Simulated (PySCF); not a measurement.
A mixed set of molecules.

All values: CAM-B3LYP/def2-SVPD (PySCF) at GFN2-xTB geometries, gas phase, one conformer each. Core orbitals are frozen in the response; Δα² is half the sum of the squared differences of the principal polarisabilities.

Question: Rank by HOMO energy, lowest first.
A. `C=C(C#N)[C@H](C)[SiH3]` (C5H9NSi)
B. `O(C([SiH2]F)=O)CC` (C3H7FO2Si)
C. `C=CC(=C)/C=N/[SiH3]` (C5H9NSi)
D. `N` (NH3)
E. `CC1=C(C)C(Cl)=NN=N1` (C5H6ClN3)

Answer: B (-9.41 eV), D (-9.16 eV), A (-9.02 eV), E (-8.59 eV), C (-8.15 eV).

Question: Rank by dipole moment, highest first.
A. ammonia (`N`)
B. `[CH2:1]=[CH:2]/[N:3]=[CH:4]/[C:5](=[CH2:6])[SiH3:7]` with C1–C2–N3–C4 180°, N3–C4–C5–C6 180°
C. `[CH3:1][CH2:2][O:3][C:4](=[O:5])[SiH2:6][F:7]` with C1–C2–O3–C4 121°, C2–O3–C4–O5 3°, O3–C4–Si6–F7 73°
D. `[CH2:1]=[C:2]([C:3]#[N:4])[C@H:5]([CH3:6])[SiH3:7]` with C1–C2–C5–C6 -134°
E. `[CH:1]#[C:2]/[CH:3]=[CH:4]/[C:5]([F:6])=[C:7]([F:8])[F:9]` with C3–C4–C5–F6 0°
F. `CC1=C(C)C(Cl)=NN=N1`

Answer: F (5.68 D), D (3.92 D), C (2.17 D), B (1.93 D), A (1.55 D), E (1.33 D).

Question: Rank by HOMO–LUMO gap, lowest first.
A. `CCOC(=O)[SiH2]F` (C3H7FO2Si)
B. `C=CC(=C)/C=N/[SiH3]` (C5H9NSi)
C. `N#CC([C@H](C)[SiH3])=C` (C5H9NSi)
D. `N` (NH3)
E. `C=C/N=C/C(=C)[SiH3]` (C5H9NSi)
F. `CC1=C(C)C(Cl)=NN=N1` (C5H6ClN3)

Answer: E (7.24 eV), B (7.55 eV), F (7.84 eV), C (8.64 eV), A (9.24 eV), D (10.83 eV).

All values together:

| SMILES | formula | μ (D) | HOMO (eV) | LUMO (eV) | α (Å³) | Δα (Å³) | electrons | α per electron (Å³) |
| --- | --- | --- | --- | --- | --- | --- | --- | --- |
| Cc1nnnc(Cl)c1C | C5H6ClN3 | 5.68 | -8.59 | -0.75 | 13.48 | 7.48 | 74 | 0.182 |
| C=C/N=C/C(=C)[SiH3] | C5H9NSi | 1.93 | -8.09 | -0.85 | 16.00 | 13.21 | 60 | 0.267 |
| CCOC(=O)[SiH2]F | C3H7FO2Si | 2.17 | -9.41 | -0.17 | 10.19 | 3.30 | 64 | 0.159 |
| C#C/C=C/C(F)=C(F)F | C6H3F3 | 1.33 | -8.05 | -0.92 | 12.71 | 14.49 | 66 | 0.193 |
| C=C(C#N)[C@H](C)[SiH3] | C5H9NSi | 3.92 | -9.02 | -0.38 | 13.33 | 2.84 | 60 | 0.222 |
| C=CC(=C)/C=N/[SiH3] | C5H9NSi | 1.57 | -8.15 | -0.60 | 14.90 | 9.28 | 60 | 0.248 |
| N | NH3 | 1.55 | -9.16 | 1.67 | 1.97 | 0.06 | 10 | 0.197 |

Conformers: `[CH2:1]=[CH:2]/[N:3]=[CH:4]/[C:5](=[CH2:6])[SiH3:7]` with C1–C2–N3–C4 180°, N3–C4–C5–C6 180°; `[CH3:1][CH2:2][O:3][C:4](=[O:5])[SiH2:6][F:7]` with C1–C2–O3–C4 121°, C2–O3–C4–O5 3°, O3–C4–Si6–F7 73°; `[CH:1]#[C:2]/[CH:3]=[CH:4]/[C:5]([F:6])=[C:7]([F:8])[F:9]` with C3–C4–C5–F6 0°; `[CH2:1]=[C:2]([C:3]#[N:4])[C@H:5]([CH3:6])[SiH3:7]` with C1–C2–C5–C6 -134°; `[CH2:1]=[CH:2][C:3](=[CH2:4])/[CH:5]=[N:6]/[SiH3:7]` with C1–C2–C3–C4 -177°, C2–C3–C5–N6 7°.

How closely does the mean polarisability follow the number of electrons in this set?

The correlation coefficient is 0.87; α per electron runs from 0.159 to 0.267 Å³.

Timing: 7 timed runs behind this (TDDFT CAM-B3LYP/def2-SVPD; inputs of 4 to 16 atoms) took 0.7 s to 2.5 min of wall time each (median 48 s), on one thread of Arm Neoverse V2 or Intel Xeon at 2.5 GHz (where recorded). Some hosts were shared with other jobs, which can slow a run.
